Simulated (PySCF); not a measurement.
Isomers of C6H5PS.

All values: PBE0/pcSseg-1 (PySCF) at GFN2-xTB geometries, gas phase, one conformer each.

Problem. Rank by HOMO–LUMO gap, lowest first.
A. `C#Cc1pcc(C)s1`
B. `C#Cc1cpc(C)s1`
C. `[CH:1]#[C:2][PH:3][c:4]1[cH:5][cH:6][cH:7][s:8]1` with C2–P3–C4–C5 -38°
D. `C#Cc1pc(C)cs1`

Solution. A (4.55 eV), D (4.68 eV), B (4.91 eV), C (5.83 eV).

Problem. Rank by LUMO energy, highest first.
A. `C#Cc1cpc(C)s1`
B. `[CH:1]#[C:2][PH:3][c:4]1[cH:5][cH:6][cH:7][s:8]1` with C2–P3–C4–C5 -38°
C. `C#Cc1pc(C)cs1`

Solution. B (-0.75 eV), A (-1.69 eV), C (-1.99 eV).

All values together:

```
       SMILES  μ (D)  HOMO (eV)  LUMO (eV)  lowest IAO charge (e)  highest IAO charge (e)  lowest Hirshfeld charge (e)  highest Hirshfeld charge (e)
  C#CPc1cccs1   1.29      -6.58      -0.75             -0.358 (C)              +0.467 (P)                   -0.110 (C)                    +0.157 (P)
C#Cc1pc(C)cs1   1.57      -6.67      -1.99             -0.420 (C)              +0.388 (S)                   -0.118 (C)                    +0.132 (S)
C#Cc1pcc(C)s1   2.17      -6.51      -1.96             -0.427 (C)              +0.373 (P)                   -0.136 (C)                    +0.130 (S)
C#Cc1cpc(C)s1   0.97      -6.60      -1.69             -0.421 (C)              +0.367 (S)                   -0.124 (C)                    +0.132 (S)
```

Conformers: `[CH:1]#[C:2][PH:3][c:4]1[cH:5][cH:6][cH:7][s:8]1` with C2–P3–C4–C5 -38°.

Time and hardware: 4 timed runs behind this (PBE0/pcSseg-1 NMR shielding; inputs of 13 atoms) needed 22 to 74 s of wall time each, on one thread of Arm Neoverse V1 (where recorded). Some hosts were shared with other jobs.
